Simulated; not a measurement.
Reactions of `CBBOC`.

Isolated molecules relaxed with PBE0-D4/def2-TZVP; ΔE leaves out vibrations. CCSD(T)/CBS is the MP2 limit (def2-TZVPP, def2-QZVPP) plus CCSD(T) − MP2 in def2-TZVPP, frozen cores. This one scheme is used for every species, atoms too. DFT in def2-TZVPP. Open shells (•) are unrestricted, without spin–orbit coupling. Spin–orbit coupling would lower the free atoms: a little for B, C, O. Elements past krypton have def2 core potentials. For Mo, Se outer-core shells are correlated without core-valence functions, so the limit isn't a true one: a few kJ/mol of doubt a bond, and 10 to 20 or more in all where bonds break to atoms. Scalar relativity is left out up to krypton. Each species was taken in one conformer, which may not be the lowest. Close contacts that the SMILES don't draw, and that count in the energies: H···B 1.32 Å in `CB[BH][AlH][NH2]`.

| reaction | CCSD(T)/CBS(def2) (kJ/mol) |
| --- | --- |
| `CBBOC` + `[O]=[Mo](=[O])([OH])[F]` → `C[O][Mo](=[O])(=[O])[F]` + `CBBO` | ? |
| `CBBOC` + `C#C[SeH]` → `C#C[Se]C` + `CBBO` | ? |
| `CBBOC` → `BBC` + `C=O` | 236 |
| `CBBOC` + H₂O → `CBBO` + CH₃OH | 11 |
| `CBBOC` + H₂ → `BBC` + CH₃OH | 111 |
| `CBBOC` + `C#C` → `C#CBBC` + CH₃OH | 74 |
| `CBBOC` → 2 B• + 2 C• + 8 H• + O• | ? |
| `CBBOC` + `[NH2][AlH2]` → `CB[BH][AlH][NH2]` + CH₃OH | 84 |
| `CBBOC` + SiH₄ → `COB[SiH3]` + `BC` | -6 |

Fill in the missing values. (Estimate.)

The program gave: `CBBOC` + `[O]=[Mo](=[O])([OH])[F]` → `C[O][Mo](=[O])(=[O])[F]` + `CBBO`: -7.1 kJ/mol; `CBBOC` + `C#C[SeH]` → `C#C[Se]C` + `CBBO`: -57.2 kJ/mol; `CBBOC` → 2 B• + 2 C• + 8 H• + O•: +4952.8 kJ/mol.

Largest T1 diagnostic: 0.025, for `[O]=[Mo](=[O])([OH])[F]`.

Wall-clock times of runs on species here (2 to 13 atoms): PBE0-D4/def2-TZVPP single point (18 runs), 0.05 to 7.5 s each; PBE0-D4/def2-TZVP relaxation (18 runs), 0.15 s to 2 min each; CCSD(T)/def2-TZVPP single point (18 runs), 0.1 s to 9.9 min each; PBE0-D4/def2-TZVP vibrational analysis (18 runs), 0.15 s to 7.4 min each. They ran on 2 to 4 threads of various AMD EPYC, Arm Neoverse and Intel Xeon processors (where recorded). Some hosts were shared, so the times are rough. The program was a development build.
